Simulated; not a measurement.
A made-up structure of CH5BOSi, singlet:

| atom | x (Å) | y (Å) | z (Å) |
| --- | --- | --- | --- |
| B1 | -0.1644 | 1.1409 | -0.8934 |
| C2 | 0.4524 | -0.2200 | -0.8676 |
| Si3 | 0.2600 | -1.0885 | 0.5980 |
| O4 | -0.5257 | -0.5266 | 1.8974 |
| H5 | -0.1088 | 1.8612 | -1.8499 |
| H6 | -0.7536 | 1.5681 | 0.0751 |
| H7 | 0.1317 | 0.7887 | 0.1605 |
| H8 | 0.7371 | -2.4383 | 0.9591 |
| H9 | -0.8890 | 0.3600 | 1.7832 |

It is relaxed with PBE-D4/def2-SVP and then PBE0-D4/def2-TZVP. Atoms count as bonded within 1.22 times the sum of their covalent radii (H–H: 0.88 Å). The end point is not checked to be a true minimum.

Problem. Does its bonding change? (Judge from chemistry; the calculation decides.)

Solution. By the calculation: Yes. Formed: C2–H7; broken: B1–H7.

Where it ends: The first stage lowers the energy by 4.18 eV in 19 steps. It ends as CH₅BOSi ([BH2][CH][SiH][OH]):
```xyz
9
angstrom
B -0.1648 1.1257 -1.1924
C -0.2114 0.9605 0.2940
Si 0.0039 -0.6937 0.6718
O 0.0364 -1.4278 2.1232
H 0.0068 0.1637 -1.8990
H -0.2934 2.1934 -1.7237
H -0.3603 1.7643 1.0051
H 0.2026 -1.7516 -0.3260
H -0.0801 -0.8892 2.9095
```

Labels in which every atom is bracketed show which atoms are joined, not bond orders.

For scale, one of the runs: PBE0-D4/def2-TZVP relaxation, 160 basis functions, launched by `dft run in.yaml --threads 2 --pin off --events-out ev --progress --plain --max-ram 4352MiB`. Hardware: 2 CPU threads of an Arm Neoverse V1, shared host. Wall time about 32 s.
